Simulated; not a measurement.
Initial-state core-level shifts of the nobelium ion No+ when its valence configuration changes from [Rn] 5f14 7s1. Method: scalar-relativistic Kohn-Sham, PBE, spin-polarised, spherical densities, finite nucleus; open shells are filled with parallel spins first (spin-orbit coupling, left out, can overturn this in heavy ions); Fermi nuclear charge, rms radius 5.9 fm (estimated from 0.836 A^(1/3) + 0.57 fm); computed with a radial shooting solver on a logarithmic mesh with Libxc functionals. Shifts are changes of the shell-averaged eigenvalues in eV (positive: less bound); the change of the density at the nucleus, which sets a Mossbauer isomer shift, is in e/bohr^3, on a base of 1.637e+07.

| valence | 3p | 4s | 4d | 5s | density at nucleus |
|---|---|---|---|---|---|
| 5f14 7p1 | -1.879 | -1.883 | -1.884 | -1.888 | -388 |
| 5f14 6d1 | +0.693 | +0.693 | +0.696 | +0.705 | -381 |
| 5f13 7s1 7p1 | -9.396 | -9.366 | -9.358 | -9.306 | +278 |
| 5f13.5 6d1 7s0.5 | -2.706 | -2.693 | -2.687 | -2.660 | -91 |
| 5f13.5 7s0.5 7p1 | -5.533 | -5.524 | -5.521 | -5.505 | -79 |
| 5f13.5 7s1 7p0.5 | -4.616 | -4.605 | -4.602 | -4.584 | +134 |
| 5f14 6d0.5 7s0.5 | +0.367 | +0.367 | +0.369 | +0.374 | -195 |
| 5f13 6d1 7s1 | -6.363 | -6.330 | -6.320 | -6.259 | +246 |
| 5f13 6d0.5 7s1 7p0.5 | -7.863 | -7.832 | -7.823 | -7.766 | +263 |

Time and hardware: 10 timed runs behind this took 0.27 to 0.32 s of wall time each (median 0.28 s), on one thread (processor not recorded).
